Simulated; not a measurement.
Two isomers of CH9GeNSi: A = `[SiH3]N[CH2][GeH3]`, B = `N[CH2][GeH2][SiH3]`.

Gas-phase electronic energies from the program, PBE0-D4/def2-TZVP geometries. CCSD(T)/CBS is the MP2 limit (def2-TZVPP, def2-QZVPP) plus CCSD(T) − MP2 in def2-TZVPP, frozen cores. DFT in def2-TZVPP. B3LYP here is the variant with VWN-RPA as its local correlation; programs differ in this. For Ge outer-core shells are correlated without core-valence functions, which leaves a few kJ/mol of doubt a bond. Scalar relativity is left out up to krypton. Each species was taken in one conformer, which may not be the lowest.

A:

Z-matrix (Å, degrees):
```
Si
N 1 1.719
H 1 1.486 2 107.4
H 1 1.495 2 114.8 3 120.7
H 1 1.488 2 108.5 3 -119.9
C 2 1.449 1 122.7 3 175.5
H 2 1.008 1 118.1 3 -31.1
Ge 6 1.970 2 111.2 1 -150.8
H 6 1.099 2 113.5 1 85.4
H 6 1.095 2 109.1 1 -33.0
H 8 1.542 6 108.2 2 -52.6
H 8 1.540 6 111.1 2 -172.2
H 8 1.537 6 110.1 2 66.1
```

B:

```xyz
13

N     1.546    0.194    0.991
C     1.087    0.974   -0.149
Ge   -0.270   -0.062   -1.136
Si   -1.876   -0.859    0.428
H     2.184    0.728    1.569
H     2.042   -0.635    0.691
H     0.583    1.872    0.218
H     1.876    1.306   -0.838
H     0.423   -1.250   -1.840
H    -0.908    0.815   -2.232
H    -2.276    0.245    1.341
H    -1.318   -1.977    1.232
H    -3.093   -1.350   -0.275
```

(1) Which is lower in electronic energy at CCSD(T)/CBS, and by how much? (Best estimate.)

(2) Give E(B) − E(A) in kJ/mol with r2SCAN-D4, B3LYP-D4, B2PLYP, PBE0-D4, HF/def2-TZVPP, CCSD/def2-TZVPP, CCSD(T)/def2-TZVPP. (Best estimate.)

Largest T1 diagnostic: 0.011.

## Answers

(1) The program gave: A, by 25.4 kJ/mol.

(2) Computed: r2SCAN-D4 21.5, B3LYP-D4 26.1, B2PLYP 28.6, PBE0-D4 15.8, HF/def2-TZVPP 39.9, CCSD/def2-TZVPP 26.4, CCSD(T)/def2-TZVPP 24.7. None reverses the order clearly.

From PBE to PBE0 (25 % exact exchange), in def2-TZVPP and without D4, E(B) − E(A) moves by +4.0 kJ/mol. In def2-TZVPP, CCSD(T) changes the Hartree–Fock value by −15.2 kJ/mol (the triples alone add −1.6 kJ/mol) and MP2 changes it by −10.1 kJ/mol.

Wall-clock times of runs on species here (13 atoms): PBE0-D4/def2-TZVPP single point (2 runs), 3.4 to 4.4 s each; B3LYP-D4/def2-TZVPP single point (2 runs), 5.5 to 7 s each; r2SCAN-D4/def2-TZVPP single point (2 runs), 5.5 to 7 s each; PBE0-D4/def2-TZVP relaxation (2 runs), 44 to 52 s each; PBE0-D4/def2-TZVP vibrational analysis, 2.3 min; CCSD(T)/def2-TZVPP single point (2 runs), 4.1 to 5.3 min each. They ran on 4 threads of Arm Neoverse V1 or Arm Neoverse V2 (where recorded). Some hosts were shared, so the times are rough. The program was a development build.
